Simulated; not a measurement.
A set of 12 reactions (ligand exchange), with CCSD(T)/CBS values in kJ/mol:

| reaction | ΔE |
| --- | --- |
| `C[O][Ga]([NH2])[Cl]` + H–F → `C[O][Ga]([NH2])[F]` + HCl | 39.7 |
| `F[SiH2]S[SiH2]Cl` + `CO[SiH2]S` → `CO[SiH2]S[SiH2]F` + `S[SiH2]Cl` | -2.0 |
| `COBCCl` + H₂S → `COBS` + `CCl` | -66.9 |
| `C#C[SiH2]O` + `[NH2][GaH][OH]` → `[NH2][GaH][O][SiH2]O` + `C#C` | -94.0 |
| `[SiH3]C[SiH2]Cl` + `[OH][GeH2][SH]` → `[SiH3][O][GeH2][SH]` + `C[SiH2]Cl` | -98.1 |
| `[OH][Hf]([F])([Cl])[Br]` + H–F → `[F][Hf]([F])([Cl])[Br]` + H₂O | -34.2 |
| `B[SiH](F)[SeH]` + CH₃OH → `B[SiH](F)OC` + H₂Se | -24.5 |
| `F[SiH]([AlH2])[AlH][Cl]` + HCl → `[Cl][AlH][Cl]` + `F[SiH2][AlH2]` | -141.0 |
| `C[CH](C)[Cd][NH2]` + HBr → `[NH2][Cd][Br]` + `CCC` | -187.7 |
| `[OH][GeH]([OH])[F]` + HCl → `[OH][GeH]([OH])[Cl]` + H–F | -7.3 |
| `[Cl][SnH]([Cl])[Br]` + H₂S → `[SH][SnH]([Cl])[Cl]` + HBr | 39.6 |
| `OB(Cl)O[SiH3]` + CH₃OH → `COB(O)O[SiH3]` + HCl | -31.8 |

Calculated with an electronic-structure code (gas phase, PBE0-D4/def2-TZVP geometries, no zero-point term in ΔE). CCSD(T)/CBS adds triple-zeta CCSD(T) − MP2 to the extrapolated MP2 energy (def2 sets, frozen cores). This one scheme is used for every species. DFT in def2-TZVPP. B3LYP here is the variant with VWN-RPA as its local correlation; programs differ in this. def2 core potentials past Kr. For Br, Cd, Ga, Ge, Hf, Se, Sn outer-core shells are correlated without core-valence functions, which leaves a few kJ/mol of doubt a bond. Scalar relativity is left out up to krypton. Each species was taken in one conformer, which may not be the lowest. Close contacts that the SMILES don't draw, and that count in the energies: Se···B 2.25 Å in `B[SiH](F)[SeH]`; Cl···Al 2.51 Å in `F[SiH]([AlH2])[AlH][Cl]`.

**Question.** Give the mean, mean absolute and largest difference (level minus CCSD(T)/CBS, kJ/mol) for: PBE-D4, r2SCAN-D4, B3LYP-D4, ωB97M-V, PBE, PBE0, HF/def2-TZVPP, SCS-MP2/def2-TZVPP, CCSD/def2-TZVPP, CCSD(T)/def2-TZVPP, HF/def2-QZVPP, MP2/def2-QZVPP, HF/CBS(def2), CCSD/CBS(def2). (Best estimate.)

**Answer.** The calculation gave: 
```json
{"level": "PBE-D4", "mean": "7.7", "mean absolute": "11.8", "largest": "40.0"}
{"level": "r2SCAN-D4", "mean": "1.1", "mean absolute": "5.0", "largest": "18.3"}
{"level": "B3LYP-D4", "mean": "-1.6", "mean absolute": "2.6", "largest": "-6.1"}
{"level": "ωB97M-V", "mean": "-0.4", "mean absolute": "2.3", "largest": "-5.3"}
{"level": "PBE", "mean": "7.2", "mean absolute": "11.9", "largest": "38.1"}
{"level": "PBE0", "mean": "3.7", "mean absolute": "7.2", "largest": "23.8"}
{"level": "HF/def2-TZVPP", "mean": "-16.2", "mean absolute": "20.0", "largest": "-70.9"}
{"level": "SCS-MP2/def2-TZVPP", "mean": "-1.9", "mean absolute": "4.9", "largest": "-13.1"}
{"level": "CCSD/def2-TZVPP", "mean": "-2.3", "mean absolute": "4.1", "largest": "-14.2"}
{"level": "CCSD(T)/def2-TZVPP", "mean": "0.1", "mean absolute": "2.9", "largest": "10.7"}
{"level": "HF/def2-QZVPP", "mean": "-16.8", "mean absolute": "21.0", "largest": "-73.2"}
{"level": "MP2/def2-QZVPP", "mean": "0.9", "mean absolute": "3.8", "largest": "11.4"}
{"level": "HF/CBS(def2)", "mean": "-16.9", "mean absolute": "21.2", "largest": "-73.6"}
{"level": "CCSD/CBS(def2)", "mean": "-2.4", "mean absolute": "3.2", "largest": "-11.5"}
```

The largest T1 diagnostic in the set is 0.014, for `[F][Hf]([F])([Cl])[Br]` (customary mark 0.02).

CCSD(T)/CBS is a level of theory with its own doubt, and the functionals carry their triple-zeta basis error, so these figures describe this set and don't rank the functionals.

Wall times of runs on species here (2 to 14 atoms): PBE-D4/def2-TZVPP single point (40 runs), 0.2 to 14 s each on 2 to 4 threads, plus one NVIDIA H100 GPU for 2 of the runs; B3LYP-D4/def2-TZVPP single point (40 runs), 0.25 to 23 s each on 2 to 4 threads, plus one NVIDIA H100 GPU for 2 of the runs; B97M-V/def2-TZVPP single point (31 runs), 0.45 to 32 s each on 2 to 4 threads; wB97M-V/def2-TZVPP single point (40 runs), 0.55 s to 2.9 min each on 2 to 4 threads, plus one NVIDIA H100 GPU for 2 of the runs; MP2/def2-QZVPP single point (26 runs), 3.4 to 32 s each on 2 to 4 threads, plus one NVIDIA H100 GPU for 6 of the runs; PBE0-D4/def2-TZVP vibrational analysis (30 runs), 0.8 s to 3.5 min each on 2 to 4 threads, plus one NVIDIA H100 GPU for 3 of the runs. They ran on various AMD EPYC, Arm Neoverse and Intel Xeon processors (where recorded). Some hosts and some GPUs were shared with other jobs. The program was a development build.
